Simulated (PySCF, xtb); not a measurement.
bromotrifluoromethane cation (CBrF3), SMILES FC(F)(F)Br (connectivity only; charge and spin as stated), charge +1, multiplicity 2.

Harmonic wavenumbers (cm⁻¹) from GFN2-xTB in xtb at its own minimum, in rising order: 172, 186, 186, 478, 478, 573, 962, 1421, 1421.

Question: What does B3LYP-D3(BJ)/def2-SVP (PySCF) give at its own minimum? (Estimate from the structure and the level; the computed values follow.)

Answer: 94, 106, 209, 564, 566, 664, 981, 1496, 1538. Paired by order, the mean absolute difference is 73 cm⁻¹ and the zero-point energies are 8.4 and 8.9 kcal/mol.
